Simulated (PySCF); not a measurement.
Isomers of C4H8OSi2.

All values: wB97X-D/def2-SVPD (PySCF) at GFN2-xTB geometries, gas phase, one conformer each. Core orbitals are frozen in the response; Δα² is half the sum of the squared differences of the principal polarisabilities.

(1) Rank by dipole moment, lowest first.
A. `[OH:1][SiH:2]1[CH:3]=[CH:4][SiH2:5][CH:6]=[CH:7]1` with H–O1–Si2–C3 -60°, O1–Si2–C3–C4 148°, C3–C4–Si5–C6 -22°, C4–Si5–C6–C7 22°, O1–Si2–C7–C6 -148°
B. `[CH2:1]=[C:2]1[SiH2:3][CH:4]=[CH:5][O:6][SiH2:7]1` with C1–C2–Si3–C4 168°, C2–Si3–C4–C5 5°, C4–C5–O6–Si7 6°, C5–O6–Si7–C2 -14°
C. `[CH2:1]=[C:2]1[CH:3]=[CH:4][O:5][SiH2:6][SiH2:7]1` with C1–C2–C3–C4 175°, C3–C4–O5–Si6 -7°, C4–O5–Si6–Si7 15°, O5–Si6–Si7–C2 -15°
D. `[SiH3:1][SiH2:2][c:3]1[cH:4][cH:5][cH:6][o:7]1` with Si1–Si2–C3–C4 -115°

(2) Rank by mean static polarisability, highest first.
A. `[OH:1][SiH:2]1[CH:3]=[CH:4][SiH2:5][CH:6]=[CH:7]1` with H–O1–Si2–C3 -60°, O1–Si2–C3–C4 148°, C3–C4–Si5–C6 -22°, C4–Si5–C6–C7 22°, O1–Si2–C7–C6 -148°
B. `[SiH3:1][O:2][SiH:3]1[CH:4]=[CH:5][CH:6]=[CH:7]1` with Si1–O2–Si3–C4 -68°
C. `[SiH3:1][SiH2:2][c:3]1[cH:4][cH:5][cH:6][o:7]1` with Si1–Si2–C3–C4 -115°

## Answers

(1) C (0.49 D), B (0.71 D), D (0.94 D), A (1.60 D).

(2) C (15.59 Å³), A (14.34 Å³), B (13.93 Å³).

All values together:

| SMILES | μ (D) | HOMO (eV) | LUMO (eV) | α (Å³) | Δα (Å³) |
| --- | --- | --- | --- | --- | --- |
| C=C1C=CO[SiH2][SiH2]1 | 0.49 | -8.05 | 0.60 | 15.55 | 8.29 |
| C=C1[SiH2]C=CO[SiH2]1 | 0.71 | -8.80 | 0.63 | 14.51 | 5.54 |
| C#C[C@@H]1C[SiH2]O[SiH2]1 | 0.94 | -9.21 | 1.74 | 13.88 | 5.29 |
| [SiH3]O[SiH]1C=CC=C1 | 0.68 | -8.53 | 0.03 | 13.93 | 4.21 |
| O[SiH]1C=C[SiH2]C=C1 | 1.60 | -9.55 | 0.57 | 14.34 | 6.30 |
| [SiH3][SiH2]c1ccco1 | 0.94 | -8.46 | 1.34 | 15.59 | 6.16 |

Conformers: `[CH2:1]=[C:2]1[CH:3]=[CH:4][O:5][SiH2:6][SiH2:7]1` with C1–C2–C3–C4 175°, C3–C4–O5–Si6 -7°, C4–O5–Si6–Si7 15°, O5–Si6–Si7–C2 -15°; `[CH2:1]=[C:2]1[SiH2:3][CH:4]=[CH:5][O:6][SiH2:7]1` with C1–C2–Si3–C4 168°, C2–Si3–C4–C5 5°, C4–C5–O6–Si7 6°, C5–O6–Si7–C2 -14°; `[CH:1]#[C:2][C@@H:3]1[CH2:4][SiH2:5][O:6][SiH2:7]1` with C2–C3–C4–Si5 -157°, C3–C4–Si5–O6 23°, C4–Si5–O6–Si7 -6°, Si5–O6–Si7–C3 -10°; `[SiH3:1][O:2][SiH:3]1[CH:4]=[CH:5][CH:6]=[CH:7]1` with Si1–O2–Si3–C4 -68°; `[OH:1][SiH:2]1[CH:3]=[CH:4][SiH2:5][CH:6]=[CH:7]1` with H–O1–Si2–C3 -60°, O1–Si2–C3–C4 148°, C3–C4–Si5–C6 -22°, C4–Si5–C6–C7 22°, O1–Si2–C7–C6 -148°; `[SiH3:1][SiH2:2][c:3]1[cH:4][cH:5][cH:6][o:7]1` with Si1–Si2–C3–C4 -115°.

Time and hardware: 6 timed runs behind this (TDDFT wB97X-D/def2-SVPD; inputs of 15 atoms) took 28 to 74 s of wall time each (median 42 s), on one thread of various AMD EPYC, Arm Neoverse and Intel Xeon processors. The hosts were shared with other jobs, which can slow a run.
